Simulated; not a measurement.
Species: Gd V. Configuration: [Xe] 4f6. Method: scalar-relativistic Kohn-Sham, PBEsol, spin-unpolarised, spherical densities, point nucleus; computed with a radial shooting solver on a logarithmic mesh with Libxc functionals.

Normalised radial functions P(r) = r R(r), r in bohr:

r,5p,4f
0.001188,0.0014,0.0000
0.00156,0.0022,0.0000
0.002064,0.0036,0.0000
0.002709,0.0057,0.0000
0.003585,0.0091,0.0000
0.004705,0.0145,0.0000
0.006225,0.0230,0.0000
0.008171,0.0356,0.0000
0.01081,0.0550,0.0000
0.01419,0.0818,0.0001
0.01878,0.1186,0.0003
0.02465,0.1618,0.0009
0.03261,0.2067,0.0023
0.0428,0.2348,0.0059
0.05664,0.2212,0.0148
0.07434,0.1385,0.0344
0.09836,-0.0271,0.0769
0.1291,-0.2218,0.1563
0.1708,-0.3391,0.2963
0.2242,-0.2416,0.4980
0.2967,0.0916,0.7529
0.3894,0.4334,0.9851
0.5152,0.4667,1.1176
0.6763,0.0628,1.0846
0.8948,-0.5476,0.9019
1.175,-0.9306,0.6511
1.554,-0.8984,0.3944
2.04,-0.5765,0.1978
2.699,-0.2378,0.0738
3.543,-0.0620,0.0198
4.687,-0.0082,0.0030

5p: eigenvalue -67.206 eV, 3 radial nodes at r = 0.0946, 0.278, 0.697 bohr, <r> = 1.47 bohr, 90 % of the charge inside 2.12 bohr. 4f: eigenvalue -53.650 eV, 0 radial nodes, <r> = 0.801 bohr, 90 % of the charge inside 1.34 bohr.

Time and hardware: the run behind this took 0.12 s (wall time) on one thread (processor not recorded).
